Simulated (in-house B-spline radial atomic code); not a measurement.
## Ionising neutral oganesson with different functionals

Computed with a radial B-spline atomic code at the basis-set limit: four-component Dirac-Coulomb Hamiltonian, Fermi nucleus of rms radius 6.13519 fm, spin-restricted, spherical fractional occupations for the functionals, and exact exchange of hybrids averaged over the configuration. The ionisation energy is the difference of two self-consistent energies, [Rn] 5f14 6d10 7s2 7p6 → [Rn] 5f14 6d10 7s2 7p5, without Breit or QED terms; ε is the level of the shell that loses the electron (mean over j). The electron is taken from both j subshells in proportion to 2j + 1, so the result is a j average, not the step between ground levels.

```csv
method,rung,ΔSCF (eV),-ε(7p) (eV)
PBE0,global hybrid,12.29,9.68
B3LYP,global hybrid,12.30,9.46
wB97X,range-separated hybrid,12.11,11.82
CAM-B3LYP,range-separated hybrid,12.25,10.92
```

Among the functionals, which spreads more, the ΔSCF values or the orbital energies?

The orbital energies: ΔSCF values span about 0.19 eV and the orbital energies 2.36 eV; here energy differences depend much less on the functional than eigenvalues do.

Time and hardware: 4 timed runs behind this took 6.9 to 34 s of wall time each, on one thread (processor not recorded).
